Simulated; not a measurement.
**Abstraction of F: SiH(SiH3)F2 + SiH(SiH2)F2 → SiH(SiH3)F + Si2H3F3**

Species: SiH(SiH3)F2, singlet; SiH(SiH2)F2, doublet; SiH(SiH3)F, doublet; Si2H3F3 `F[SiH2][SiH](F)F`, singlet. A radical takes F: the energy is the difference in strength between two Si–F bonds in different surroundings.

Shapes, held fixed at every level: PBE0-D4/def2-TZVP. Flexible molecules stand in one conformer, not always the lowest. Programs: an electronic-structure code. Electronic energies: no zero-point or thermal term.

```
               level                    kind  ΔE (kJ/mol)  less CCSD(T)/CBS estimate core time (sum over the molecules)
      MP2/def2-TZVPP     perturbation theory        +46.3                       +1.1                                  –
   PBE-D4/def2-TZVPP                     GGA        +39.9                       -5.3                               30 s
r2SCAN-D4/def2-TZVPP                meta-GGA        +45.6                       +0.4                               66 s
  PBE0-D4/def2-TZVPP           global hybrid        +42.8                       -2.4                               39 s
  wB97M-V/def2-TZVPP  range-separated hybrid        +44.2                       -1.0                            2.2 min
  wB97X-V/def2-TZVPP  range-separated hybrid        +41.0                       -4.2                            1.8 min
   B2PLYP/def2-TZVPP           double hybrid        +41.8                       -3.4                               58 s
CCSD(T)/CBS estimate   coupled cluster or CI        +45.2                        0.0                             22 min
```

The highest level, CCSD(T)/CBS estimate, gives ΔE = +45.2 kJ/mol; the levels span +39.9 to +46.3. The column of differences is taken from that level and isn't an error. No measured value is set beside it here. Open shells run unrestricted. The CBS estimate extrapolates MP2 from def2-TZVPP and def2-QZVPP and adds CCSD(T) − MP2 in the triple-zeta set, cores frozen. Core time is wall time times threads, on shared x86 and Arm servers, and rough.

Time and hardware: 31 of the runs behind this (inputs of 7 to 8 atoms) took 1.6 s to 2.3 min of wall time each (median 6.5 s), on 2 to 4 threads of AMD EPYC 7R13 or Arm Neoverse V2 (where recorded), plus one NVIDIA H100 GPU for 2 of the runs. Among them: PBE-D4/def2-TZVPP single point (4 runs), 1.6 to 6.5 s each on 2 to 4 threads; PBE0-D4/def2-TZVP vibrational analysis (3 runs), 1.9 to 2.3 min each on 2 threads. This isn't a like-for-like benchmark. Some hosts and some GPUs were shared with other jobs. The program was a development build.
